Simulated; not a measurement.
Reactions of BrF₂HOTi, SMILES `[OH][Ti]([F])([F])[Br]`.

Computed with an electronic-structure code on PBE0-D4/def2-TZVP structures; ΔE is electronic, products minus reactants. CCSD(T)/CBS adds triple-zeta CCSD(T) − MP2 to the extrapolated MP2 energy (def2 sets, frozen cores). This one scheme is used for every species. Double bonds are as drawn, so ΔE can hold a change between cis and trans. DFT in def2-TZVPP. Elements past krypton have def2 core potentials. For Br, I, Se, Ti outer-core shells are correlated without core-valence functions, which leaves a few kJ/mol of doubt a bond. Scalar relativity is left out up to krypton. One conformer a species, not always the lowest.

| reaction | PBE-D4 (kJ/mol) |
| --- | --- |
| `[OH][Ti]([F])([F])[Br]` + H₂S → `[OH][Ti]([F])([F])[SH]` + HBr | 53 |
| `[OH][Ti]([F])([F])[Br]` + H–F → `[F][Ti]([F])([F])[Br]` + H₂O | -41 |
| `[OH][Ti]([F])([F])[Br]` + `C[SeH]` → `C[Se][Ti]([OH])([F])[F]` + HBr | 44 |
| `[OH][Ti]([F])([F])[Br]` + HCl → `[F][Ti]([F])([Cl])[Br]` + H₂O | -20 |
| `[OH][Ti]([F])([F])[Br]` + H₂Se → `[OH][Ti]([F])([F])[SeH]` + HBr | 47 |
| `[OH][Ti]([F])([F])[Br]` + `Cl[SiH2][SeH]` → `[OH][Ti]([F])([F])[SeH]` + `Cl[SiH2]Br` | 15 |
| `[OH][Ti]([F])([F])[Br]` + `F/C=C\I` → `[OH][Ti]([F])([F])[F]` + `Br/C=C/I` | -40 |
| `[OH][Ti]([F])([F])[Br]` + H–F → `[OH][Ti]([F])([F])[F]` + HBr | -20 |
| `[OH][Ti]([F])([F])[Br]` + CH₃OH → `C[O][Ti]([OH])([F])[F]` + HBr | 9 |
| `[OH][Ti]([F])([F])[Br]` + `O=C/C=C\O` → `[OH][Ti-]1([F])([F])[O]C=CC=[O+]1` + HBr | 1 |

Task: Give the CCSD(T)/CBS values in the same order. (Best estimate.)

Result: The calculation gave: 58, -31, 45, -19, 48, 14, -41, -9, 8, -21 kJ/mol.

Largest T1 diagnostic: 0.024, for `[OH][Ti]([F])([F])[SH]`.

Wall times of runs on species here (2 to 13 atoms): PBE-D4/def2-TZVPP single point (22 runs), 0.2 to 5.5 s each on 2 to 4 threads, plus one NVIDIA H100 GPU for 3 of the runs; PBE0-D4/def2-TZVP vibrational analysis (17 runs), 0.8 s to 1.7 min each on 2 to 4 threads, plus one NVIDIA H100 GPU for one of the runs. They ran on various AMD EPYC, Arm Neoverse and Intel Xeon processors (where recorded). Some hosts and some GPUs were shared with other jobs. The program was a development build.
